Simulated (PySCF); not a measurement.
Po (polonium, neutral) across methods

[Xe] 4f14 5d10 6s2 6p3 6d1, high-spin 5D determinant (an excited configuration). Calculation: PySCF 2.14, in aug-cc-pVQZ-PP with one added diffuse shell each of s, p, d, f, g type with ECP60MDF (8s8p6d4f3g, 117 functions); a scalar-relativistic core potential. The B2PLYP total includes its PT2 part (frozen core); its orbital energies are those of the SCF part.

| method | E (hartree) | mean ε 6s β (eV) | mean ε 6p α (eV) | mean ε 6d α (eV) | Σ⟨r²⟩ (bohr²) | ⟨S²⟩ |
| --- | --- | --- | --- | --- | --- | --- |
| CAM-B3LYP | -237.5374 | -21.805 | -11.735 | -1.558 | 108.1 | 6.001 |
| B2PLYP | -237.2411 | -21.083 | -11.592 | -1.340 | 110.6 | 6.002 |
| UHF | -236.52504 | -21.959 | -13.623 | -1.811 | 111.5 | 6.005 |
| wB97M-V | -237.5027 | -22.233 | -12.551 | -1.893 | 103.3 | 6.002 |
| r2SCAN | -237.6784 | -19.163 | -9.830 | -0.841 | 107.0 | 6.003 |
| LDA | -237.2575 | -19.624 | -9.413 | -0.875 | 106.0 | 6.001 |
| PBE | -237.5937 | -19.167 | -9.360 | -0.918 | 107.5 | 6.001 |

Q: Estimate the same row for PBE0.

A: E (hartree) = -237.5753; mean ε 6s β (eV) = -20.171; mean ε 6p α (eV) = -10.577; mean ε 6d α (eV) = -1.198; Σ⟨r²⟩ (bohr²) = 107.5; ⟨S²⟩ = 6.002.

Energies and moments cover only the electrons outside the core potential. Spin-orbit coupling is strong in this species (close to jj coupling), so the high-spin LS determinant is a model state, not a physical level. The outer electron is Rydberg-like, and this basis confines it to a smaller radius and binds it less than a complete one would.
